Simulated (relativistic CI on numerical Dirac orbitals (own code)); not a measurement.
Method of calculation: Dirac-Coulomb-Breit CI, KLI orbitals optimised for each configuration, a model potential for QED, unscaled Slater integrals (own radial code, finite nucleus).

The strongest absorption lines from the ground level of an ion, among the configurations computed and to levels below about 6130 eV (vacuum wavelength in nm, gf): 0.26631 (0.58), 0.30012 (0.06), 0.31072 (1.7), 0.31585 (0.11), 0.36387 (0.38), 1.1615 (0.73), 2.4196 (0.52), 4.0815 (0.012).

(1) Which ion is it?
A. W⁵⁶⁺
B. Cf⁸⁰⁺
C. Hg⁶²⁺
D. Rn⁶⁸⁺

## Answers

(1) D. Rn⁶⁸⁺ has 18 electrons and the ground level 3s²3p⁶ ¹S0; the strongest line goes to 3s²3p⁵4d ¹P°1. The pattern of lines fixes the number of electrons, and along that sequence the line energies rise steadily with the charge (about as its square where n changes within one kind of shell, about linearly where n is kept but much faster in heavy ions where fine structure, which grows about as Z⁴, sets the gap, and irregularly where shells cross), which fixes Z. Configurations outside the model, such as inner-shell arrays, can give stronger lines. At this charge energies of transitions that change n are usually good to better than 1 %, and those within a shell (Δn = 0) to a few per cent.

LS names give the leading component of a level, which can be under half, so a name can repeat, a term be missing and a line seem to break the LS rules.

The calculation behind this took 1.1 s of wall time on one thread of Intel Xeon 6975P-C (Granite Rapids). The host was shared, so the time is rough.
